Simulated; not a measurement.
Reactions of CH5MgNS, SMILES `C[S][Mg][NH2]`.

Calculated with an electronic-structure code (gas phase, PBE0-D4/def2-TZVP geometries, no zero-point term in ΔE). CBS: MP2 limit from def2 TZ/QZ plus the TZ coupled-cluster correction, frozen cores. def2 core potentials past Kr. For Ga, Hf, Mg outer-core shells are correlated without core-valence functions, which leaves a few kJ/mol of doubt a bond. Scalar relativity is left out up to krypton. Each species was taken in one conformer, which may not be the lowest.

(1) Order these by ΔE at CCSD(T)/CBS, lowest first. (An estimate is asked.)
A. `C[S][Mg][NH2]` + `[NH2][Hf]([Cl])([Cl])[Cl]` → `C[S][Mg][Cl]` + `[NH2][Hf]([NH2])([Cl])[Cl]`
B. `C[S][Mg][NH2]` + `CC(O)F` → `[NH2][Mg][OH]` + `CSC(C)F`
C. `C[S][Mg][NH2]` + `[NH2][Ga]([F])[F]` → `C[NH][Ga]([F])[F]` + `[NH2][Mg][SH]`
D. `C[S][Mg][NH2]` + `CC(C)CO` → `C[S][Mg][OH]` + `CC(C)CN`

Largest T1 diagnostic: 0.014, for `[NH2][Hf]([NH2])([Cl])[Cl]`.

## Answers

(1) D (-73.0 kJ/mol), A (-50.3 kJ/mol), B (-9.7 kJ/mol), C (+8.5 kJ/mol).

Wall times of runs on species here: PBE0-D4/def2-TZVP vibrational analysis (11 runs), 16 s to 4.1 min each. They ran on 2 to 4 threads of various AMD EPYC, Arm Neoverse and Intel Xeon processors (where recorded). Some shared hosts; development build.
